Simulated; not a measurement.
Values are calculated unless marked as measured or tabulated.
B2+, 3 electrons, occupied as 1s1 2s1 3s1 (not the ground configuration).

Code: a radial shooting solver on a logarithmic mesh with Libxc functionals. Model: scalar-relativistic Kohn-Sham, r2SCAN, spin-unpolarised, spherical densities, finite nucleus; meta-GGA in the generalised Kohn-Sham scheme; Fermi nuclear charge, rms radius 2.406 fm; without spin polarisation the odd electron is poorly described.

Energy parts (Ry):
| part | energy |
|---|---|
| total | -29.95613 |
| kinetic | 29.87111 |
| electron-nucleus | -63.52927 |
| Hartree | 7.11303 |
| exchange-correlation | -3.41099 |

Orbitals (lengths in bohr, moments of r in powers of bohr; <r^-3> diverges for s and p1/2; r(90%) holds 90 % of the orbital's charge):
orbital  occ.  eigenvalue (Ry)  <r^-3>  r(90%)     <r>
1s          1        -19.69711       -   0.546  0.3066
2s          1         -3.24263       -    2.13   1.391
3s          1         -1.07212       -    5.23   3.644

The highest occupied level is 3s at -14.587 eV. The density falls to 0.001 e/bohr^3 at r = 4.43 bohr. The electron density at the nucleus is 43.13 e/bohr^3 (large components only).

Run time: the calculation behind this took 0.09 s of wall time on one thread (processor not recorded).
